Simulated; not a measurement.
Input:

Input:
```yaml
crystal:
  periodic: [false, false, false]
  atoms:
    - {symbol: W, position_ang: [0.00000000, 0.00000000, 0.00000000]}
    - {symbol: F, position_ang: [0.00000000, 0.00000000, 1.83133360]}
    - {symbol: F, position_ang: [-0.00000000, -0.00000000, -1.83133360]}
basis:
  gaussian:
    orbitals: def2-TZVPD
hamiltonian:
  xc: {name: B97M-V}
magnetization: {spin_polarized: true, initial_magnetization: 2}
output: {forces: true}
```

**Question.** What final total energy does it print?

**Answer.** -266.80547 Eh (B97M-V/def2-TZVPD). The basis has 123 functions.

The spin state was set by rule; other spins were not relaxed.
